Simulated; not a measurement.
Ideal-gas functions of `NB1O[SiH2]1` at 600 K and 1 bar, from a frequency run at PBE0-D4/def2-TZVP.

Molar mass 72.94 g/mol, point group Cs (symmetry number 1), electronic degeneracy 1, moments of inertia 25.563, 129.408, 149.04 u Å². Harmonic wavenumbers (cm⁻¹, unscaled): 290, 293, 432, 515, 563, 597, 642, 653, 755, 894, 974, 1162, 1518, 1636, 2226, 2237, 3616, 3735.

Use S(trans) = R[1.5 ln M + 2.5 ln T − 1.1517]; rotational temperatures θ = 24.2544 K / I; S(rot) = R[ln(√π/σ · √(T³/θAθBθC)) + 1.5]; for each mode x = 1.438777 ν̃/T, S = R[x/(eˣ − 1) − ln(1 − e⁻ˣ)] and H = RT x/(eˣ − 1); 1 cm⁻¹ = 0.0119627 kJ/mol; R = 8.31446 J/(mol·K).

Q: By hand: the entropy, in J/(mol·K).

A: Translation 176.9. Rotation: θ = 0.9488, 0.1874, 0.1627 K, giving 111.7. Vibration, mode by mode: 11.50, 11.42, 8.38, 7.07, 6.42, 6.01, 5.50, 5.39, 4.43, 3.40, 2.93, 2.05, 1.04, 0.82, 0.25, 0.25, 0.01, 0.01, in all 76.9. Electronic 0.0. Sum 365.5 J/(mol·K).

Q: By hand: H − E and G − E in kJ/mol, counted from the electronic energy.

A: Zero-point energy ½ × 22738 × 0.0119627 = 136.0; thermal vibration 27.5; translation, rotation and pV give 4 RT = 20.0. H − E = 183.5 kJ/mol, and G − E = 183.5 − 600 × 365.5/1000 = -35.8 kJ/mol.

Vibration gives 21 % of the entropy. The sum counts one conformer and one mirror image; others add a mixing term.

Wall-clock times of runs on this molecule (8 atoms): PBE0-D4/def2-TZVP relaxation, 20 s; PBE0-D4/def2-TZVP vibrational analysis, 69 s. They ran on 2 threads of Arm Neoverse V2. The hosts were shared with other jobs. The program was a development build.
